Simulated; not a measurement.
Lu (SMILES [Lu]), doublet (typed; the unrestricted solution is spin-contaminated) (core potentials on Lu). Base run: R2SCAN/def2-SV(P).

The input:
Input:
```yaml
crystal:
  periodic: [false, false, false]
  atoms:
    - {symbol: Lu, position_ang: [0.00000000, 0.00000000, 0.00000000]}
basis:
  gaussian:
    orbitals: def2-SV_P_.json
hamiltonian:
  xc: r2scan
magnetization: {spin_polarized: true, initial_magnetization: 1}
```
The basis file holds def2-SV(P) in the JSON format of the Basis Set Exchange.

Each row names what was changed in the base input (with any setting that the change needs).

```csv
change,ΔE vs base (eV),<S^2>,outcome
base,0.00,0.856,converged
charge = 1; multiplicity = 1,5.76,0.000,converged
charge = -1; multiplicity = 1,0.87,0.000,converged
charge = 0; multiplicity = 4; reference = restricted open-shell,1.85,3.750,converged
charge = 1; multiplicity = 3; reference = restricted open-shell,6.61,2.000,converged
charge = 0; multiplicity = 6,9.42,8.753,converged
charge = 2; multiplicity = 2,19.50,0.751,converged
reference = restricted open-shell,0.10,0.750,converged
charge = 0; multiplicity = 4,-,-,cut at the time limit
charge = 1; multiplicity = 3,6.58,2.002,converged
```

All states are at the same geometry, so the differences are vertical. Another spin state of an ion may lie lower. Anions depend strongly on diffuse functions, and one that lies above the neutral species isn't bound at this level. A row whose <S^2> is well above S(S+1) is a mixture of spin states.
